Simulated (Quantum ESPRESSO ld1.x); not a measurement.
The numbers below are computed, except where a source is named.
Md16+, configuration [Hg] 5f5. Level of theory: Dirac Kohn-Sham, PBEsol, spin-unpolarised, spherical densities, point nucleus; open shells fill j = l - 1/2 first (ld1.x of Quantum ESPRESSO 7.5).

Normalised radial functions P(r) = r R(r) (large component), r in bohr:

r            5p1/2
0.0005739   0.0317
0.0008699   0.0439
0.001329    0.0619
0.002015    0.0885
0.003079    0.1293
0.004668    0.1895
0.007132    0.2769
0.0109      0.3864
0.01652     0.4794
0.02525     0.4584
0.03827     0.1765
0.05848    -0.3776
0.08864    -0.6716
0.1355      0.0319
0.207       0.9505
0.3138      0.0573
0.4794     -1.5114
0.7268     -1.1622
1.111      -0.2392
1.684      -0.0112
2.572      -0.0001

5p1/2: eigenvalue -687.03 eV, 3 radial nodes at r = 0.0444, 0.134, 0.318 bohr, <r> = 0.566 bohr, 90 % of the charge inside 0.801 bohr.

Cost: the calculation behind this took 2.4 s of wall time on one thread (processor not recorded).
